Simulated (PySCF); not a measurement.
# Does the structure fit the spectrum?

A compound C₈H₁₂P₂ gives the data below (simulated from a calculation) and was assigned the structure `Cc1ccpc(C(C)C)p1`.

¹³C{¹H} NMR (computed): δ 221.7 (C), 191.6 (C), 163.6 (CH), 133.5 (CH), 43.1 (CH), 31.0 (CH3), 27.8 (CH3, 2C).

¹H NMR (400 MHz, computed): δ 9.34 (m, 1H), 8.24 (m, 1H), 3.41 (m, 1H), 3.36 (m, 3H), 1.41 (d, 6H).

PySCF 2.14.0 with density-fitted response routines calculation with GIAO PBE0/pcSseg-1 shieldings and structure optimised with GFN2-xTB; one computed conformer, no relativistic terms, one averaged value for each set of equivalent atoms, no solvent model.

Chemical shifts δ = σref − σ; ¹H, ¹³C vs TMS, all at this level.

Question: Compare with the shifts computed for the proposed structure, pairing carbons in order of shift.

Answer: Mapped SMILES: `[CH3:1][c:2]1[cH:3][cH:4][p:5][c:6]([CH:7]([CH3:8])[CH3:9])[p:10]1`. Each H is labelled by its parent atom.

```
atom  computed for proposal  given list  difference
  C6                  238.0       221.7       +16.3
  C2                  178.7       191.6       -12.9
  C4                  162.5       163.6        -1.1
  C3                  138.9       133.5        +5.4
  C7                   46.5        43.1        +3.4
  C8                   33.9        31.0        +2.9
  C9                   33.9        27.8        +6.1
  C1                   28.9        27.8        +1.1
```

The rms difference is 8.1 ppm and the largest +16.3 ppm at C6 (substituted aromatic carbon). The proposal doesn't fit.

Question: Which isomer fits?

Answer: SMILES Cc1pccc(C(C)C)p1.

- δC 221.7, 191.6: substituted aromatic carbon.
- δC 163.6, 133.5: aromatic CH.
- δC 27.8: methyl carbon; aliphatic region, no heteroatom directly attached.
- δH 9.34, 8.24: hydrogen on an aromatic CH; the ring current deshields protons in the ring plane.

The shifts were computed for this structure.

Splittings by ³¹P in the carbon and heteronuclear signals aren't shown, as no couplings were computed. Shifts are as computed. Against solution values, carbons near 30 ppm lie about +3 ppm off and those near 130 ppm about +5 ppm. Of 1211 compounds with measured shifts, 218 miss one by over three times the rms of a fit or turn the order of signals round; such compounds aren't used in these exercises. No couplings were computed; multiplicities are counted from neighbouring protons, with m where these are inequivalent, close in shift, in a saturated or five-membered ring or joined by F or P, and br s for small geminal =CH2 splittings.

Cost: of two timed runs behind this (PBE0/pcSseg-1 NMR shielding; inputs of 22 atoms), the shorter took 64 s of wall time and the longer 1.8 min, on one thread of Arm Neoverse N1 or Arm Neoverse V2. The hosts were shared, so the times are rough.
